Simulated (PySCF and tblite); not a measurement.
The numbers below are computed, except where a source is named.
5 regioisomers of C₅H₆ClNS:

```
isomer                                              SMILES
     A  [CH3:1][S:2][c:3]1[cH:4][c:5]([Cl:6])[cH:7][nH:8]1
     B  [CH3:1][S:2][c:3]1[cH:4][nH:5][c:6]([Cl:7])[cH:8]1
     C    [CH3:1][S:2][c:3]1[nH:4][cH:5][cH:6][c:7]1[Cl:8]
     D  [CH3:1][S:2][c:3]1[cH:4][cH:5][c:6]([Cl:7])[nH:8]1
     E    [CH3:1][S:2][c:3]1[cH:4][nH:5][cH:6][c:7]1[Cl:8]
```

Protocol: conformer search, at most 3 conformers an isomer, GFN2-xTB geometries, energies B3LYP/def2-SVP (IEF-PCM, tetrahydrofuran) (D3(BJ) added where defined), GIAO shieldings B97-2/pcSseg-1 (IEF-PCM, tetrahydrofuran), weights at 298.15 K with GFN2-xTB thermal terms. Programs: PySCF with density fitting and tblite.

(1) What shifts does each isomer give (ppm)?

H on N, O and S are left out: they exchange, and hydrogen bonds move them by several ppm. Shifts are unscaled: against experiment ¹³C can be off by 15 ppm or more and ¹H by 0.8 ppm. The minima are those of GFN2-xTB; planar forms about aryl–S or allylic bonds may be saddles in DFT. The search found a single conformer for at least one isomer; other rotamers may be missing.

Results:

(1) 
A: ¹H (against TMS): 6.82 (H7, 1H), 5.86 (H4, 1H), 2.62 (H1, 3H). ¹³C (against TMS): 128.1 (C3), 120.0 (C5), 118.0 (C7), 105.3 (C4), 19.9 (C1).

B: ¹H (against TMS): 6.43 (H4, 1H), 6.09 (H8, 1H), 2.49 (H1, 3H). ¹³C (against TMS): 122.9 (C3), 120.3 (C6), 112.6 (C4), 106.3 (C8), 19.9 (C1).

C: ¹H (against TMS): 6.82 (H5, 1H), 6.44 (H6, 1H), 2.59 (H1, 3H). ¹³C (against TMS): 123.4 (C7), 121.3 (C3), 119.4 (C5), 114.3 (C6), 22.4 (C1).

D: ¹H (against TMS): 6.29 (H5, 1H), 5.95 (H4, 1H), 2.61 (H1, 3H). ¹³C (against TMS): 126.9 (C3), 117.8 (C6), 110.7 (C5), 105.3 (C4), 19.5 (C1).

E: ¹H (against TMS): 6.94 (H6, 1H), 6.93 (H4, 1H), 2.52 (H1, 3H). ¹³C (against TMS): 123.1 (C7), 123.0 (C4), 120.9 (C6), 117.4 (C3), 24.0 (C1). H not on carbon is left out.

The calculation behind this (14 atoms in its input) took 4.1 min of wall time on one thread of Arm Neoverse V1, with a peak memory of 1 GiB. The host was shared with other jobs, which can slow a run.
